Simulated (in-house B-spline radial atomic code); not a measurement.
Radial electron density of Lr+, [Rn] 5f14 7s2. Computed with an all-electron radial atomic-structure program (B-spline basis): scalar-relativistic (X2C) CAM-B3LYP, spin-polarised, spherical fractional occupations, exact exchange averaged over the configuration, Fermi nucleus of rms radius 5.94651 fm.

One-electron X2C: radii and densities carry no picture-change correction, so inner-shell <1/r> comes out high (for 1s by about 2 % at Z = 33, 5 % at 54, 10 % at 75, 30 % at 118) and <r> low.

Columns: r (bohr), 4πr²n(r) (electrons per bohr), bar.

```
0.000194    13.42 ###
0.000245    17.55 ####
 0.00031     22.7 #####
0.000391    28.97 ######
0.000494     36.7 ########
0.000623    46.02 ##########
0.000787    57.25 ############
0.000994    70.47 ###############
 0.00126    85.94 ##################
 0.00159    102.8 ######################
   0.002    120.6 #########################
 0.00253    138.7 #############################
 0.00319    154.7 ################################
 0.00403    166.8 ###################################
 0.00509    172.5 ####################################
 0.00643    169.8 ####################################
 0.00811    159.4 #################################
  0.0102    145.2 ##############################
  0.0129    134.3 ############################
  0.0163    136.8 #############################
  0.0206    157.4 #################################
  0.0261      189 ########################################
  0.0329    209.6 ############################################
  0.0415    201.7 ##########################################
  0.0525    174.2 #####################################
  0.0662      165 ###################################
  0.0836    190.1 ########################################
   0.106    205.1 ###########################################
   0.133    171.1 ####################################
   0.168    134.8 ############################
   0.213    147.7 ###############################
   0.269    149.9 ###############################
   0.339    100.6 #####################
   0.428    60.98 #############
   0.541    57.51 ############
   0.683    51.76 ###########
   0.862    35.99 ########
    1.09    22.98 #####
    1.37    13.89 ###
    1.74    6.744 #
    2.19    2.897 #
    2.77    1.365 
     3.5   0.7323 
    4.41   0.3161 
    5.57  0.08362 
    7.04  0.01147 
    8.89 0.0007109 
    11.2 1.696e-05
```

On this grid the curve has 4 maxima, near 0.00509, 0.0329, 0.106, 0.269 bohr.

The 7s down radial function P(r) = rR(r), positive near the nucleus:

```csv
r (bohr),P
0.000194,0.02087
0.00031,0.0271
0.000494,0.03434
0.000787,0.0426
0.00126,0.05152
0.002,0.05952
0.00319,0.06393
0.00509,0.05939
0.00811,0.03861
0.0129,-0.003305
0.0206,-0.05633
0.0329,-0.07456
0.0662,0.06049
0.106,0.0873
0.168,-0.09723
0.269,-0.05965
0.428,0.2002
0.683,-0.1152
1.09,-0.269
1.74,0.2934
2.77,0.6493
4.41,0.3933
7.04,0.07569
11.2,0.002912
```

Timing: the calculation behind this took 11 s (wall time) on one thread (processor not recorded).
